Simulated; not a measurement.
Input (B2PLYP/def2-TZVPD):

Input:
```yaml
crystal:
  periodic: [false, false, false]
  atoms:
    - {symbol: F, position_ang: [-1.12968485, -0.21998396, 0.01408414]}
    - {symbol: C, position_ang: [-0.02344835, 0.49606341, 0.02044072]}
    - {symbol: F, position_ang: [1.14531708, -0.11072499, -0.02771129]}
basis:
  gaussian:
    orbitals: def2-TZVPD
hamiltonian:
  xc: {name: B2PLYP}
total_charge: 1
magnetization: {spin_polarized: true, initial_magnetization: 1}
correlation: {electrons: outside_noble_gas}
```

Output:

```
WARN dft: RAYON_NUM_THREADS=1 ignored (pool sized by the plan → 1); use --threads N
Functional definition: B2PLYP
integrals: 0.08 GiB planned
761 factors; integrals over basis functions are off by at most 7.9e-4 eV
mean field: 0.43 GiB planned
mean field evaluation 1: about -6442.5004 eV, gradient 5.1e1 eV
mean field evaluation 2: about -6442.5585 eV, gradient 5.1e1 eV
mean field evaluation 4: about -6450.0035 eV, gradient 3.8e0 eV
mean field evaluation 8: about -6450.1136 eV, gradient 2.0e-1 eV
mean field evaluation 16: about -6450.1142 eV, gradient 1.6e-4 eV
mean field -6450.11417006 eV, -237.0373237051 hartree, gradient 5.4e-6 eV, S^2 0.756057; 0 other end points of the search recorded, 0 dependent functions left out
3 core orbitals not correlated
reference -6450.11427138 eV, -237.0373274286 hartree; 9, 8 occupied and 105, 106 virtual orbitals, 761 factors
second order -20.51174394 eV of doubles, -0.00000000 eV of singles
Total energy: -6455.65244224 eV, -237.2408514540 hartree
```
